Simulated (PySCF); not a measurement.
PySCF was given this input:
```python
from pyscf import gto, scf

mol = gto.Mole()
mol.atom = '''
    N     0.62299801   -1.54036233    0.08250806
    Si    1.73964170   -0.32533015   -0.18897763
    N     1.11405294    1.22550422   -0.16891072
    Si   -0.60285170    1.73300251    0.00928528
    N    -1.49639650    0.25526403   -0.12757313
    Si   -1.16019011   -1.39605226    0.27350873
    H     0.95028882   -2.49475643    0.13332461
    H     3.13092010   -0.59443914   -0.43434845
    H     1.74763573    2.00385493   -0.28412092
    H    -0.88752388    2.57630217   -1.14445312
    H    -0.67403132    2.35717295    1.32784228
    H    -2.47003439    0.41044644   -0.34095973
    H    -1.73856370   -2.26547213   -0.74299525
    H    -1.41567068   -1.73863140    1.67011209
'''
mol.basis = 'cc-pvdz'
mol.charge = 1
mol.verbose = 5
mol.build()

mf = scf.RHF(mol)
mf.kernel()
```

### Question
What is the computed number of basis functions (HF/cc-pVDZ (PySCF))?

### Answer
136

### Question
What is the computed total energy (HF/cc-pVDZ)?

### Answer
-1034.728848 Ha

### Question
What is the computed nuclear repulsion energy (HF/cc-pVDZ)?

### Answer
458.3069 Eh

### Question
Estimate the HOMO energy that HF/cc-pVDZ returns for this input.

### Answer
-14.85 eV

### Question
Give the HOMO-LUMO gap at the level HF/cc-pVDZ.

### Answer
12.28 eV
